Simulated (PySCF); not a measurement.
All values below come from PBE-D3(BJ)/def2-TZVP // BP86-D3(BJ)/def2-SVP run with PySCF. Gas-phase values, no solvent. One relaxed conformer stands for a flexible species; it need not be the lowest. 

Reference species: [Zn(OCH3)(CH3)] (neutral, multiplicity 1).

```
Property                                Result
-------------------------------------  -------
charge on the central atom (Mulliken)   0.36 e
HOMO–LUMO gap                          4.50 eV
coordination number                          2
```

Changed species: [Zn(OCH3)(Br)] (Y = Br; the reference has Y = CH3).

Question: Give the shifts of the charge on the central atom (Mulliken), HOMO–LUMO gap and coordination number.

Answer: the charge on the central atom (Mulliken) rises by 0.10 e, to 0.46 e; the HOMO–LUMO gap falls by 0.67 eV, to 3.83 eV; the coordination number stays essentially unchanged.
